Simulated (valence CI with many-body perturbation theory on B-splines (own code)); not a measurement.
E1 line list for Og LXXXVI

Computed by configuration interaction combined with many-body perturbation theory (CI+MBPT): five valence electrons over a frozen Dirac-Fock core [Ar] 3d10, radial functions for each j: 9 s, 9 p, 8 d, 6 f, 3 g, 1 h, with the one-electron correlation potential Σ1, the two-electron term Σ2, the three-electron term Σ3, Breit, model QED; selected CI, second order for the rest (own B-spline code, finite nucleus).

The last digits are not significant, and no measured levels were compared; by estimate large intervals hold to a few tenths of a per cent, small ones and those within an open d or f shell to about a per cent. Among the levels kept, up to 640 cm⁻¹ of a level comes from second order outside the variational space, and about a tenth of that is noise between levels of different J, which matters for small intervals. The start configuration was taken from a lighter ion of the sequence.

Lines 1 to 50 of 252 in falling wavelength, among levels below 2259.6 eV, chosen from the strongest by gf and those to the six lowest levels. Wavelengths and rates use the calculated energies. Electric multipoles are in the length gauge, E1 and E2 with the static RPA response of the core. Weak lines are less certain than strong ones. Lines between different terms over intervals too small for the method are left out, as are lines whose strength nearly cancels.

Levels are named by their leading jj configuration (3d3/2^4 stands for four electrons in 3d with j = 3/2), which in mixed levels can hold well under half, so a name can repeat and another be missing. Letters in brackets count levels of one name in rising energy.

| λ vac (nm) | Upper | Lower | A (s⁻¹) | S (a.u.) with core polarisation | S without |
| --- | --- | --- | --- | --- | --- |
| 6.809 | (4s 4p1/2^2 4p3/2 4d3/2) J=5/2 [a] | (4s^2 4p1/2 4p3/2 4d3/2) J=3/2 [b] | 1.13e+10 | 1.06e-02 | 1.11e-02 |
| 6.621 | (4s 4p1/2^2 4d3/2^2) J=5/2 | (4s^2 4p1/2 4d3/2^2) J=3/2 | 2.81e+10 | 2.41e-02 | 2.53e-02 |
| 6.295 | (4s 4p1/2^2 4p3/2 4d3/2) J=7/2 | (4s^2 4p1/2 4p3/2 4d3/2) J=5/2 [b] | 2.96e+10 | 2.92e-02 | 3.06e-02 |
| 5.951 | (4s 4p1/2^2 4p3/2 4d3/2) J=3/2 [b] | (4s^2 4p1/2 4p3/2 4d3/2) J=1/2 [b] | 1.16e+10 | 4.84e-03 | 5.08e-03 |
| 5.908 | (4s 4p1/2^2 4d3/2^2) J=1/2 | (4s^2 4p1/2 4d3/2^2) J=1/2 | 8.22e+10 | 1.67e-02 | 1.75e-02 |
| 5.900 | (4s 4p1/2^2 4p3/2 4d3/2) J=3/2 [b] | (4s^2 4p1/2 4p3/2 4d3/2) J=3/2 [b] | 2.63e+10 | 1.07e-02 | 1.12e-02 |
| 5.869 | (4s 4p1/2^2 4p3/2 4d5/2) J=9/2 | (4s^2 4p1/2 4p3/2 4d5/2) J=9/2 | 3.15e+10 | 3.15e-02 | 3.31e-02 |
| 5.867 | (4s 4p1/2^2 4p3/2 4d5/2) J=7/2 [a] | (4s^2 4p1/2 4p3/2 4d5/2) J=7/2 [b] | 1.83e+10 | 1.46e-02 | 1.53e-02 |
| 5.769 | (4s 4p1/2^2 4p3/2 4d3/2) J=5/2 [a] | (4s^2 4p1/2 4p3/2 4d3/2) J=7/2 | 9.33e+09 | 5.31e-03 | 5.57e-03 |
| 5.754 | (4s 4p1/2^2 4p3/2 4d5/2) J=7/2 [a] | (4s^2 4p1/2 4p3/2 4d5/2) J=5/2 [b] | 2.53e+10 | 1.90e-02 | 2.00e-02 |
| 5.720 | (4s 4p1/2^2 4p3/2^2) J=5/2 | (4s^2 4p1/2 4p3/2^2) J=5/2 | 3.62e+10 | 2.01e-02 | 2.11e-02 |
| 5.703 | (4s 4p1/2^2 4p3/2 4d3/2) J=1/2 [b] | (4s^2 4p1/2 4p3/2 4d3/2) J=1/2 [b] | 3.45e+10 | 6.32e-03 | 6.63e-03 |
| 5.613 | (4s 4p1/2^2 4d3/2^2) J=3/2 | (4s^2 4p1/2 4d3/2^2) J=5/2 | 7.40e+10 | 2.58e-02 | 2.71e-02 |
| 5.610 | (4s 4p1/2^2 4p3/2 4d3/2) J=5/2 [b] | (4s^2 4p1/2 4p3/2 4d3/2) J=5/2 [b] | 2.67e+10 | 1.40e-02 | 1.46e-02 |
| 5.594 | (4s 4p1/2^2 4p3/2 4d5/2) J=9/2 | (4s^2 4p1/2 4p3/2 4d5/2) J=7/2 [a] | 5.53e+10 | 4.78e-02 | 5.02e-02 |
| 5.567 | (4s 4p1/2^2 4p3/2 4d5/2) J=7/2 [b] | (4s^2 4p1/2 4p3/2 4d5/2) J=7/2 [b] | 1.73e+10 | 1.18e-02 | 1.24e-02 |
| 5.566 | (4s 4p1/2^2 4p3/2 4d5/2) J=5/2 [a] | (4s^2 4p1/2 4p3/2 4d5/2) J=5/2 [a] | 4.40e+10 | 2.25e-02 | 2.36e-02 |
| 5.563 | (4s 4p1/2^2 4p3/2 4d3/2) J=5/2 [a] | (4s^2 4p1/2 4p3/2 4d3/2) J=3/2 [a] | 1.47e+10 | 7.49e-03 | 7.87e-03 |
| 5.542 | (4s 4p1/2^2 4p3/2 4d3/2) J=3/2 [a] | (4s^2 4p1/2 4p3/2 4d3/2) J=3/2 [a] | 3.41e+10 | 1.14e-02 | 1.20e-02 |
| 5.524 | (4s 4p1/2^2 4p3/2 4d3/2) J=1/2 [a] | (4s^2 4p1/2 4p3/2 4d3/2) J=1/2 [a] | 5.25e+10 | 8.74e-03 | 9.17e-03 |
| 5.507 | (4s 4p1/2^2 4p3/2 4d3/2) J=5/2 [a] | (4s^2 4p1/2 4p3/2 4d3/2) J=5/2 [a] | 4.49e+10 | 2.22e-02 | 2.33e-02 |
| 5.497 | (4s 4p1/2^2 4p3/2^2) J=5/2 | (4s^2 4p1/2 4p3/2^2) J=3/2 | 5.15e+10 | 2.53e-02 | 2.66e-02 |
| 5.492 | (4s 4p1/2^2 4p3/2 4d3/2) J=7/2 | (4s^2 4p1/2 4p3/2 4d3/2) J=7/2 | 4.69e+10 | 3.07e-02 | 3.22e-02 |
| 5.487 | (4s 4p1/2^2 4p3/2 4d3/2) J=3/2 [a] | (4s^2 4p1/2 4p3/2 4d3/2) J=5/2 [a] | 3.81e+10 | 1.24e-02 | 1.30e-02 |
| 5.476 | (4s 4p1/2^2 4p3/2 4d5/2) J=5/2 [a] | (4s^2 4p1/2 4p3/2 4d5/2) J=3/2 [a] | 5.54e+10 | 2.69e-02 | 2.83e-02 |
| 5.465 | (4s 4p1/2^2 4p3/2 4d5/2) J=7/2 [b] | (4s^2 4p1/2 4p3/2 4d5/2) J=5/2 [b] | 2.83e+10 | 1.83e-02 | 1.92e-02 |
| 5.405 | (4s 4p1/2^2 4p3/2 4d5/2) J=1/2 | (4s^2 4p1/2 4p3/2 4d5/2) J=3/2 [b] | 9.61e+10 | 1.50e-02 | 1.57e-02 |
| 5.357 | (4s 4p1/2^2 4p3/2 4d5/2) J=3/2 [b] | (4s^2 4p1/2 4p3/2 4d5/2) J=1/2 | 4.76e+10 | 1.45e-02 | 1.52e-02 |
| 5.351 | (4s 4p1/2^2 4d3/2^2) J=5/2 | (4s^2 4p1/2 4d3/2^2) J=5/2 | 6.52e+10 | 2.96e-02 | 3.10e-02 |
| 5.337 | (4s 4p1/2^2 4p3/2^2) J=1/2 | (4s^2 4p1/2 4p3/2^2) J=1/2 | 1.15e+11 | 1.72e-02 | 1.81e-02 |
| 5.322 | (4s 4p1/2^2 4p3/2 4d5/2) J=3/2 [b] | (4s^2 4p1/2 4p3/2 4d5/2) J=3/2 [b] | 6.48e+10 | 1.93e-02 | 2.02e-02 |
| 5.283 | (4s 4p1/2^2 4p3/2 4d5/2) J=3/2 [a] | (4s^2 4p1/2 4p3/2 4d5/2) J=5/2 [a] | 8.65e+10 | 2.52e-02 | 2.64e-02 |
| 5.254 | (4s 4p1/2^2 4p3/2 4d3/2) J=7/2 | (4s^2 4p1/2 4p3/2 4d3/2) J=5/2 [a] | 9.99e+09 | 5.72e-03 | 6.00e-03 |
| 5.202 | (4s 4p1/2^2 4p3/2 4d5/2) J=3/2 [a] | (4s^2 4p1/2 4p3/2 4d5/2) J=3/2 [a] | 2.32e+10 | 6.44e-03 | 6.76e-03 |
| 5.191 | (4s 4p1/2^2 4p3/2 4d5/2) J=7/2 [a] | (4s^2 4p1/2 4p3/2 4d5/2) J=9/2 | 4.32e+10 | 2.39e-02 | 2.50e-02 |
| 5.107 | (4s 4p1/2^2 4p3/2 4d5/2) J=5/2 [b] | (4s^2 4p1/2 4p3/2 4d5/2) J=7/2 [b] | 1.13e+11 | 4.46e-02 | 4.67e-02 |
| 5.021 | (4s 4p1/2^2 4p3/2 4d5/2) J=5/2 [b] | (4s^2 4p1/2 4p3/2 4d5/2) J=5/2 [b] | 4.01e+10 | 1.50e-02 | 1.57e-02 |
| 5.013 | (4s 4p1/2^2 4p3/2^2) J=3/2 | (4s^2 4p1/2 4p3/2^2) J=5/2 | 1.29e+11 | 3.22e-02 | 3.37e-02 |
| 4.975 | (4s 4p1/2^2 4p3/2 4d5/2) J=7/2 [a] | (4s^2 4p1/2 4p3/2 4d5/2) J=7/2 [a] | 2.02e+10 | 9.80e-03 | 1.03e-02 |
| 4.962 | (4s 4p1/2^2 4p3/2 4d3/2) J=5/2 [b] | (4s^2 4p1/2 4p3/2 4d3/2) J=7/2 | 1.18e+11 | 4.25e-02 | 4.46e-02 |
| 4.955 | (4s 4p1/2^2 4p3/2 4d5/2) J=7/2 [b] | (4s^2 4p1/2 4p3/2 4d5/2) J=9/2 | 7.52e+10 | 3.61e-02 | 3.78e-02 |
| 4.946 | (4s 4p1/2^2 4p3/2 4d3/2) J=3/2 [b] | (4s^2 4p1/2 4p3/2 4d3/2) J=1/2 [a] | 2.16e+10 | 5.16e-03 | 5.40e-03 |
| 4.897 | (4s 4p1/2^2 4p3/2 4d3/2) J=3/2 [b] | (4s^2 4p1/2 4p3/2 4d3/2) J=5/2 [a] | 6.65e+10 | 1.54e-02 | 1.61e-02 |
| 4.866 | (4s 4p1/2^2 4p3/2^2) J=1/2 | (4s^2 4p1/2 4p3/2^2) J=3/2 | 7.41e+08 | 8.42e-05 | 8.72e-05 |
| 4.841 | (4s 4p1/2^2 4p3/2^2) J=3/2 | (4s^2 4p1/2 4p3/2^2) J=3/2 | 4.29e+10 | 9.61e-03 | 1.01e-02 |
| 4.802 | (4s 4p1/2^2 4p3/2 4d5/2) J=3/2 [b] | (4s^2 4p1/2 4p3/2 4d5/2) J=5/2 [a] | 2.31e+10 | 5.05e-03 | 5.28e-03 |
| 4.768 | (4s 4p1/2^2 4p3/2 4d3/2) J=1/2 [b] | (4s^2 4p1/2 4p3/2 4d3/2) J=3/2 [a] | 9.41e+10 | 1.01e-02 | 1.05e-02 |
| 4.758 | (4s 4p1/2^2 4p3/2 4d5/2) J=7/2 [b] | (4s^2 4p1/2 4p3/2 4d5/2) J=7/2 [a] | 3.55e+10 | 1.51e-02 | 1.58e-02 |
| 4.286 | (4s 4p1/2^2 4d3/2^2) J=3/2 | (4s 4p1/2^2 4p3/2 4d3/2) J=1/2 [b] | 2.67e+10 | 4.15e-03 | 4.31e-03 |
| 4.283 | (4s 4p1/2^2 4p3/2 4d3/2) J=5/2 [a] | (4s 4p1/2^2 4p3/2^2) J=3/2 | 2.46e+10 | 5.71e-03 | 5.96e-03 |

Time and hardware: the calculation behind this took 6.9 min on one thread of Arm Neoverse N1. The host was shared with other jobs.
